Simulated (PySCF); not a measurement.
Compound: [W(vinyl)(CO)5]-, C7H3O5W (charge -1 and singlet state).
Geometry (PBE0-D3(BJ)/def2-SVP, Å), atoms numbered from 1 in this order:
```
atom  x, y, z in Å
W1    -0.1466    0.1542   -0.6926
C2    -0.1041    0.1161    1.5890
C3     0.6095   -0.6641    2.4187
H4    -0.7580    0.8341    2.1166
H5     1.3069   -1.4303    2.0502
H6     0.5431   -0.5873    3.5163
C7    -0.1621    0.1681   -2.7099
O8    -0.1637    0.1683   -3.8730
C9     1.9037    0.1774   -0.5878
O10    3.0518    0.1832   -0.4901
C11   -2.1933    0.1244   -0.5886
O12   -3.3451    0.1081   -0.5128
C13   -0.1727    2.2003   -0.5872
O14   -0.1916    3.3517   -0.5068
C15   -0.1184   -1.8952   -0.5873
O16   -0.0940   -3.0430   -0.4882
```

Computed with TDDFT PBE0/def2-SVPD, vertical, gas phase, core orbitals frozen in the response, def2 core potentials past Kr in PySCF. Spin–orbit coupling is left out.

Ground-to-excited transition dipoles (e·a0, same axes as the geometry; the sign carries no meaning), for the states with f of 0.002 or more among the lowest 6:

| state | E (eV) | μx | μy | μz |
| --- | --- | --- | --- | --- |
| S2 | 3.131 | -0.034 | 0.019 | -0.170 |
| S3 | 3.188 | 0.233 | 0.210 | -0.002 |
| S5 | 3.328 | 0.191 | -0.219 | 0.094 |
| S6 | 3.336 | 0.019 | -0.019 | -0.265 |

Q: Work out the oscillator strengths.

A: f = (2/3) ΔE |μ|² with ΔE in hartree (27.2114 eV).

| state | \|μ\|² (au) | \|μ\| (D) | f |
| --- | --- | --- | --- |
| S2 | 0.030 | 0.44 | 0.002 |
| S3 | 0.099 | 0.80 | 0.008 |
| S5 | 0.093 | 0.78 | 0.008 |
| S6 | 0.071 | 0.68 | 0.006 |

Q: How is the summed strength of these states shared among x, y and z?

A: (2/3) Σ ΔE μα² gives 0.007 for x, 0.007 for y and 0.009 for z, 0.023 in all.

No detachment energy is given for this anion; states above it aren't bound, and a finite basis only mimics them.

The TDDFT PBE0/def2-SVPD run behind this (16 atoms in its input) took 2.7 min of wall time on one thread of Arm Neoverse V1, with a peak memory of 1.5 GiB. The host was shared with other jobs, which can slow a run.
